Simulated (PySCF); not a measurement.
Species: C₂H₈N₂Si.
InChI=1S/C2H8N2Si/c1-2-4-5-3-1/h3-4H,1-2,5H2

All values: B3LYP/def2-SVPD (PySCF, non-relativistic), on one gas-phase PBE0-D3(BJ)/def2-SVP geometry that isn't relaxed in the solvent. The solvent is an IEF-PCM continuum (van der Waals radii × 1.2), and excitations are vertical TDDFT with non-equilibrium linear response and a frozen core. Only the electrostatic response of the medium enters.

Gas-phase singlets (H = HOMO, L = LUMO):

```csv
state,E (eV),λ (nm),f,leading configurations
S1,5.552,223,0.009,H→L 96%
S2,5.628,220,0.004,"H-1→L 66%, H→L+1 33%"
S3,5.751,216,0.001,"H→L+1 65%, H-1→L 33%"
S4,5.917,210,0.007,H-1→L+1 92%
S5,6.708,185,0.003,H→L+2 93%
```

Question: What are the lowest 5 singlets in benzene (ε = 2.271)?

Answer: 
```
state  E (eV)  λ (nm)      f  leading configurations  change by rank (eV)
   S1   5.559     223  0.013                 H→L 97%               +0.007
   S2   5.650     219  0.006    H-1→L 69%, H→L+1 30%               +0.022
   S3   5.766     215  0.001    H→L+1 68%, H-1→L 30%               +0.015
   S4   5.950     208  0.010             H-1→L+1 94%               +0.033
   S5   6.733     184  0.006               H→L+2 97%               +0.025
```

Question: What are the lowest 5 singlets in dimethylsulfoxide (ε = 46.83)?

Answer: 
```csv
state,E (eV),λ (nm),f,leading configurations,change by rank (eV)
S1,5.600,221,0.015,H→L 97%,+0.048
S2,5.702,217,0.006,"H-1→L 68%, H→L+1 31%",+0.074
S3,5.806,214,0.001,"H→L+1 67%, H-1→L 31%",+0.055
S4,5.996,207,0.010,H-1→L+1 95%,+0.079
S5,6.757,183,0.008,H→L+2 98%,+0.049
```

Question: The ground-state energy changes by -0.160 eV from gas to dimethylsulfoxide. By how much does the total energy of gas-phase S1 change?

Answer: E(S1) = E(S0) + excitation energy, so it changes by -0.160 + 0.048 = -0.112 eV: it is lowered less than the ground state, which is what a blue shift means. This is the vertical state, with the slow part of the continuum still set for S0.

Question: How do the frontier levels move from gas to dimethylsulfoxide?

Answer: 
| orbital | gas (eV) | solvent (eV) | change (eV) |
| --- | --- | --- | --- |
| LUMO+2 | 1.24 | 1.29 | +0.05 |
| LUMO+1 | 0.36 | 0.46 | +0.10 |
| LUMO | 0.24 | 0.33 | +0.09 |
| HOMO | -6.34 | -6.31 | +0.03 |
| HOMO-1 | -6.52 | -6.51 | +0.01 |
| HOMO-2 | -9.29 | -9.33 | -0.04 |
| HOMO-3 | -9.50 | -9.39 | +0.11 |

The HOMO–LUMO gap goes from 6.58 to 6.64 eV.

On one thread of an Arm Neoverse V1 (shared host), this took 15 s wall and 0.82 GiB of memory at its peak. This is the whole response run at B3LYP/def2-SVPD in dimethylsulfoxide, SCF included.
